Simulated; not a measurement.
Saddle point of CH4BBrF2, closed shell (CH₃BF₂ ([CH3][B]([F])[F]) + HBr → BBrF₂ ([F][B]([F])[Br]) + CH₄; bonds formed: B1–Br6, C2–H5; bonds broken: B1–C2, H5–Br6), PBE0-D4/def2-TZVP structure:

| atom | x (Å) | y (Å) | z (Å) |
| --- | --- | --- | --- |
| B1 | -0.8093 | 0.2011 | -0.2199 |
| C2 | 0.9044 | 0.0202 | -0.1798 |
| F3 | -1.3546 | -0.5232 | -1.1888 |
| F4 | -1.1755 | 1.4632 | -0.0359 |
| H5 | 0.0205 | -0.4515 | 0.7815 |
| Br6 | -1.3349 | -0.9034 | 1.7684 |
| H7 | 1.3222 | -0.9678 | -0.3671 |
| H8 | 1.4765 | 0.5769 | 0.5613 |
| H9 | 0.9506 | 0.5843 | -1.1198 |

Energies are electronic, without zero-point energy. Barriers and step energies count from the start structure reached by relaxing down the imaginary mode; all methods use the PBE0-D4 structures, on which another method's saddle can fall below an end. Program: an electronic-structure code. Basis: def2-TZVPP, with def2-QZVPP for the basis limit. Cores are frozen in the correlated methods. Filled d shells of the heavier atoms are correlated. The def2 sets are not built for correlating such inner shells, so the correlated values are less sure here. B3LYP uses VWN-RPA correlation. Extrapolation: Hartree–Fock as exp(−7.88 √X), correlation as X^−2.97.

```
      method  barrier (kcal/mol)  step energy (kcal/mol)
       SPW92               17.59                  -10.50
      PBE-D4               25.64                  -12.19
     BLYP-D4               32.04                  -12.02
   r2SCAN-D4               27.92                  -12.50
      B97M-V               33.84                  -12.15
     PBE0-D4                   ?                  -11.77
    B3LYP-D4               34.77                  -11.67
  r2SCAN0-D4               30.89                  -12.06
    BHLYP-D4               39.78                  -11.34
CAM-B3LYP-D4               36.83                  -10.80
     wB97X-V               35.88                  -11.36
     wB97M-V               34.94                  -11.35
      B2PLYP               36.04                  -12.19
    PBE-QIDH                   ?                  -12.15
  RPA on PBE                   ?                  -11.79
          HF               53.51                  -11.67
         MP2               33.52                  -12.95
        CCSD               39.82                  -11.42
     CCSD(T)               36.61                  -11.79
```

Q: Fill in the withheld barriers. (Judge from chemistry; the value comes from the calculation.)

A: The calculation gives: PBE0-D4 29.63; PBE-QIDH 32.79; RPA on PBE 37.12 kcal/mol. Each is the energy of the saddle less that of the start structure, by the same method.

For comparison, the barrier by CCSD(T) at an estimated basis limit (MP2 extrapolated from triple and quadruple zeta, plus CCSD(T) − MP2 in triple zeta) is 35.70 kcal/mol.

T1 diagnostic: at most 0.011. The end structure is not quite a true minimum (one mode of 61i cm⁻¹).

Labels in which every atom is bracketed show which atoms are joined, not bond orders.

For scale, one of the runs: CCSD(T)/def2-TZVPP, 228 basis functions, launched by `dft run in.yaml --threads 8 --pin off --events-out ev --progress --plain --max-ram 19148MiB`. Time: 120 s of wall clock on 8 CPU threads of an AMD EPYC 7R43; the host was shared. Peak host memory: 4.3 GiB.
